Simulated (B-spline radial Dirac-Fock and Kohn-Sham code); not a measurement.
Level of theory: Dirac-Fock (average of configuration) total-energy differences with a finite nucleus, the Breit interaction including its frequency dependence, and self-energy and vacuum-polarisation corrections; a B-spline atomic structure program. Free atoms and ions in their tabulated ground configurations, energies from the vacuum level.

Q: Order these levels by binding energy, lowest first.
A. Md⁷⁺ 3s
B. Te⁵⁺ 2p3/2
C. Sg 3d5/2
D. Md³⁺ 3d5/2
E. Sm⁵⁺ 2s
F. No 3d3/2

A: B (4413.8 eV), D (4657.0 eV), F (5034.4 eV), C (5299.9 eV), A (7574.1 eV), E (7829.6 eV).

Values without a named source are computed, but for edge energies of neutral atoms, which are taken from tables.
